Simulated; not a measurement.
A set of 12 reactions (group exchange), with CCSD(T)/CBS values in kJ/mol:

```csv
reaction,ΔE
`[SiH3]C[SiH2][TeH]` + `FC#CS` → `SC#C[TeH]` + `F[SiH2]C[SiH3]`,-206.4
`N#[C][In]([F])[F]` + `CCOC` → `COCCC#N` + `[F][InH][F]`,25.8
`F[SiH]([SeH])O[SiH3]` + `B1[SiH2]S1` → `[SeH][SiH]1BS1` + `F[SiH2]O[SiH3]`,-0.7
`C#C[SiH2][GeH3]` + `[SiH3][SiH3]` → `[SiH3][SiH2][SiH2][GeH3]` + `C#C`,20.1
`NB(O)[TeH]` + `OC(F)C1C=C1` → `NB(O)C1C=C1` + `OC(F)[TeH]`,67.7
`CB[S][GeH3]` + `CCSCN` → `CBSCC` + `NC[S][GeH3]`,-0.1
`[OH][GeH]([F])[GeH3]` + `C[SiH3]` → `C[SiH2][GeH3]` + `[OH][GeH2][F]`,11.6
`C=NC#N` + `FCF` → `N#CC(F)F` + `C=N`,3.5
`NB(O)[TeH]` + `C=CCO` → `C=CC[TeH]` + `NB(O)O`,-132.3
`C[N](C)[GaH2]` + `CB[TeH]` → `C[B]([GaH2])[TeH]` + `CNC`,67.4
`N[SiH]([SiH3])O[SiH3]` + `COC(=O)CCO` → `N[Si](O)([SiH3])O[SiH3]` + `CCC(=O)OC`,-195.3
`C[O][Sn][S]C` + `N#[C][GeH3]` → `[CH3][GeH2][C]#N` + `C[S][Sn][OH]`,-104.5
```

Isolated molecules relaxed with PBE0-D4/def2-TZVP; ΔE leaves out vibrations. CCSD(T)/CBS adds triple-zeta CCSD(T) − MP2 to the extrapolated MP2 energy (def2 sets, frozen cores). This one scheme is used for every species. DFT in def2-TZVPP. B3LYP here is the variant with VWN-RPA as its local correlation; programs differ in this. Elements past krypton have def2 core potentials. For Ga, Ge, In, Se, Sn, Te outer-core shells are correlated without core-valence functions, which leaves a few kJ/mol of doubt a bond. Scalar relativity is left out up to krypton. One conformer a species, not always the lowest.

Question: Give the mean, mean absolute and largest difference (level minus CCSD(T)/CBS, kJ/mol) for: r2SCAN-D4, ωB97M-V, B2PLYP, PBE, r2SCAN, PBE0, B3LYP, HF/def2-TZVPP, MP2/def2-TZVPP, SCS-MP2/def2-TZVPP, CCSD/def2-TZVPP, MP2/def2-QZVPP, HF/CBS(def2), MP2/CBS(def2). (Best estimate.)

Answer: The calculation gave: 
```
             level  mean  mean absolute  largest
         r2SCAN-D4   1.2            4.2     13.7
           ωB97M-V   1.9            3.3     11.9
            B2PLYP   1.5            3.7      9.7
               PBE   2.8            9.1     25.2
            r2SCAN   1.2            4.1     13.7
              PBE0   2.3            6.8     22.4
             B3LYP   2.3            5.7     12.6
     HF/def2-TZVPP   4.0            5.7     20.8
    MP2/def2-TZVPP  -0.1            4.4      8.8
SCS-MP2/def2-TZVPP   1.0            3.9     12.0
   CCSD/def2-TZVPP   1.0            1.9      4.1
    MP2/def2-QZVPP  -0.7            4.4     -9.3
      HF/CBS(def2)   3.8            6.5     21.8
     MP2/CBS(def2)  -1.1            4.0     -7.8
```

The largest T1 diagnostic in the set is 0.017, for `B1[SiH2]S1` (customary mark 0.02).

CCSD(T)/CBS is a level of theory with its own doubt, and the functionals carry their triple-zeta basis error, so these figures describe this set and don't rank the functionals.

Wall times of runs on species here (4 to 15 atoms): PBE0-D4/def2-TZVPP single point (47 runs), 0.4 to 8.5 s each on 2 to 8 threads, plus one NVIDIA H100 GPU for 3 of the runs; B97M-V/def2-TZVPP single point (37 runs), 0.85 to 18 s each on 2 to 8 threads; wB97M-V/def2-TZVPP single point (47 runs), 1.1 to 34 s each on 2 to 8 threads, plus one NVIDIA H100 GPU for 3 of the runs; MP2/def2-QZVPP single point (40 runs), 3.8 to 64 s each on 2 to 8 threads, plus one NVIDIA H100 GPU for 5 of the runs; PBE0-D4/def2-TZVP relaxation (47 runs), 2.4 s to 2.9 min each on 2 to 8 threads, plus one NVIDIA H100 GPU for 5 of the runs; PBE0-D4/def2-TZVP vibrational analysis (36 runs), 6 s to 5.2 min each on 2 to 8 threads, plus one NVIDIA H100 GPU for one of the runs. They ran on various AMD EPYC, Arm Neoverse and Intel Xeon processors (where recorded). Some hosts and some GPUs were shared with other jobs. The program was a development build.
